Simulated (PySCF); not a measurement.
Input for PySCF:
```python
from pyscf import gto, scf, dft, solvent

mol = gto.M(
    atom='''
B     0.283323   -0.129665    0.431267
F     0.967078   -0.174181    1.573700
O     0.153130   -1.270691   -0.222847
C    -0.522392   -1.473744   -1.443816
H    -0.935637   -0.541359   -1.835605
H     0.187896   -1.890541   -2.159352
H    -1.328282   -2.189088   -1.272672
S    -0.388022    1.480272   -0.096686
H     0.073369    2.160577    0.940645
''',
    basis='6-31g',
    charge=0,
    spin=0,
    verbose=4,
)

mf = dft.RKS(mol)
mf.xc = 'pbe'
mf = mf.PCM()
mf.with_solvent.method = 'IEF-PCM'
mf.with_solvent.eps = 1.8819
mf.kernel()
```

### Question
Give the total energy at the level PBE/6-31G, IEF-PCM(n-hexane) in PySCF.

### Answer
-638.1902 Eh

### Question
Give the Mulliken (on the basis functions themselves) charges in atom order at the level PBE/6-31G, IEF-PCM(n-hexane).

### Answer
B1 0.38, F2 -0.26, O3 -0.43, C4 -0.24, H5 0.19, H6 0.19, H7 0.19, S8 -0.13, H9 0.11

### Question
Give the number of basis functions at the level PBE/6-31G, IEF-PCM(n-hexane).

### Answer
57

### Question
Predict the dipole moment from PBE/6-31G, IEF-PCM(n-hexane).

### Answer
1.66 D

### Question
Predict the nuclear repulsion energy from PBE/6-31G, IEF-PCM(n-hexane).

### Answer
215.2664 Eh

### Question
What is the computed HOMO-LUMO gap (PBE/6-31G, IEF-PCM(n-hexane))?

### Answer
6.66 eV

### Question
Roughly what does it cost on one core?

### Answer
very roughly 26 core-seconds.
